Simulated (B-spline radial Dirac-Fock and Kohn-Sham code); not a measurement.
Elastic scattering of 13.3 keV positrons by the Db atom

Calculated with a radial finite-basis atomic code, using relativistic (Dirac) partial waves in the static field of the Dirac-Fock atom, without polarisation or absorption potentials.

```
θ (°)  dσ/dΩ (a₀²/sr)
    0             493
  0.5             448
    1             345
    2             162
    4            40.2
    8            5.87
   12            1.77
   16           0.765
   24           0.222
   32          0.0892
   45          0.0308
   60          0.0128
   75         0.00659
   90         0.00392
  105         0.00260
  120         0.00190
  135         0.00150
  150         0.00128
  165         0.00116
  180         0.00113
```

The total elastic cross section is 3.30 a₀², the first transport cross section 0.0789 a₀² and the second, weighted with (3/2) sin²θ, 0.169 a₀². The mean deflection is ⟨1 − cos θ⟩ = 0.0239, and 0.40 % of the collisions scatter beyond 90°.
